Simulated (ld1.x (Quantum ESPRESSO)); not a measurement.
## Scattering properties, TM potential for At

* Element: At (Z = 85)
* Generator: ld1.x (Quantum ESPRESSO) 7.5
* Type: norm-conserving Troullier–Martins (Kleinman–Bylander form)
* Functional: LDA (PZ)
* Relativity: scalar-relativistic
* Frozen core: [Kr] 4d10 4f14 5s2
* Valence charge: 23
* Reference configuration: 5p6 5d10 6s2 6p3.5 (charge +1.5)
* Partial waves: 6s (bound): rc 1.60 bohr; 5p (bound): rc 1.20 bohr; 5d (bound): rc 1.55 bohr
* Local potential: all-electron potential smoothed inside 1.44 bohr (lloc = -1)
* Core correction: Bessel-smoothed model core inside 1.25 bohr

Occupied shells without a wave of their own: 6p. They enter only through the test configuration that unscreens the potential, and ld1.x also counts them in the model core charge.

The phase is arctan(r·u′/u) with u = r·R(r), unwrapped; energies in Ry, scanned from -12 to 5 Ry. A pole is an energy at which the radial function vanishes at the test radius. The pseudo phase is shifted by a multiple of π to meet the all-electron one at the reference energy, and phase errors are pseudo minus all-electron; the curves can meet again beyond the range given. Levels narrower than the energy grid can be missing from the lists of poles.

| channel | radius (bohr) | reference energy (Ry) | poles, all-electron | poles, pseudo | unbroken range about the reference energy with phases within 0.05 rad | phase error 1 Ry above the reference energy (rad) |
| --- | --- | --- | --- | --- | --- | --- |
| s | 1.76 | -2.41 | 3.88 | 2.65 | below 2.7 | -0.007 |
| p | 1.76 | -9.62 | -9.35 | -9.35 | below -2.7 | +0.002 |
| d | 1.76 | -3.94 | -2.97 | -2.98 | below 2.7 | -0.001 |

Note: ghost state, extra bound levels that the all-electron valence spectrum of the same l lacks: s at -168.5 eV. A true bound ghost makes a file unfit for plane-wave use. The potential misses its own reference levels by up to 1.3 eV, so it is not fit for use. ld1.x takes every shell without a wave as core, so the model core holds the 6p electrons as well and exchange and correlation see them twice. This cancels in the reference configuration, but the file is broken for other ones, and its errors say nothing about a proper core correction.

Phases in the d channel:

| E (Ry) | all-electron | pseudo |
| --- | --- | --- |
| -12.00 | 1.382 | 1.382 |
| -11.52 | 1.376 | 1.376 |
| -11.04 | 1.370 | 1.370 |
| -10.56 | 1.363 | 1.363 |
| -10.08 | 1.355 | 1.355 |
| -9.60 | 1.346 | 1.346 |
| -9.12 | 1.336 | 1.335 |
| -8.64 | 1.323 | 1.323 |
| -8.16 | 1.309 | 1.308 |
| -7.68 | 1.290 | 1.290 |
| -7.20 | 1.267 | 1.266 |
| -6.72 | 1.235 | 1.234 |
| -6.24 | 1.188 | 1.187 |
| -5.76 | 1.111 | 1.109 |
| -5.28 | 0.957 | 0.955 |
| -4.80 | 0.529 | 0.526 |
| -4.32 | -0.633 | -0.634 |
| -3.84 | -1.280 | -1.280 |
| -3.36 | -1.488 | -1.488 |
| -2.88 | -1.586 | -1.587 |
| -2.40 | -1.646 | -1.647 |
| -1.92 | -1.690 | -1.692 |
| -1.44 | -1.726 | -1.728 |
| -0.96 | -1.759 | -1.761 |
| -0.48 | -1.790 | -1.794 |
| 0.00 | -1.824 | -1.829 |
| 0.48 | -1.861 | -1.867 |
| 0.96 | -1.903 | -1.913 |
| 1.44 | -1.955 | -1.970 |
| 1.92 | -2.022 | -2.045 |
| 2.40 | -2.112 | -2.149 |
| 2.88 | -2.242 | -2.303 |
| 3.36 | -2.437 | -2.544 |
| 3.84 | -2.737 | -2.916 |
| 4.32 | -3.155 | -3.383 |
| 4.80 | -3.589 | -3.790 |

Time and hardware: the calculation behind this took 2.8 s (wall time) on one thread (processor not recorded).
